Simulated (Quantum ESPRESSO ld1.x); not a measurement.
Co7+, configuration [Ar] 3d2.

Calculated with ld1.x of Quantum ESPRESSO 7.5: scalar-relativistic Kohn-Sham, relativistic LDA (MacDonald-Vosko exchange, VWN5 correlation), spin-unpolarised, spherical densities, point nucleus.

Energy parts (eV):
part                     energy
total                 -37388.88
kinetic                37808.37
electron-nucleus      -86610.84
Hartree                12803.42
exchange-correlation   -1389.83

Orbitals (lengths in bohr, moments of r in powers of bohr; <r^-3> diverges for s and p1/2; r(max) is where P^2 peaks):
| orbital | occ. | eigenvalue (eV) | r(max) | <r^-3> |
|---|---|---|---|---|
| 1s | 2 | -7706.18 | 0.037 | - |
| 2s | 2 | -1049.22 | 0.214 | - |
| 2p | 6 | -922.287 | 0.172 | 546.5 |
| 3s | 2 | -239.303 | 0.654 | - |
| 3p | 6 | -201.741 | 0.654 | 83.43 |
| 3d | 2 | -141.817 | 0.590 | 9.636 |

The highest occupied level is 3d at -141.82 eV. For comparison, the ionisation energy in NIST's Atomic Spectra Database is 158 eV (semi-empirical). In exact Kohn-Sham theory the highest level is minus the ionisation energy, but local and semilocal functionals leave it too shallow, through self-interaction and a potential that decays too fast; potentials with the right tail come closer. The density falls to 0.001 e/bohr^3 at r = 2.04 bohr. Summed over all electrons, <r^2> = 6.982 bohr^2, which gives a Langevin (diamagnetic) susceptibility term of -5.53 x 10^-6 cm^3/mol.

Beside tabulated values, note that spin-unpolarised runs miss the spin-polarisation part of the exchange energy of open shells.

The run behind this took 0.72 s of wall time on one thread (processor not recorded).
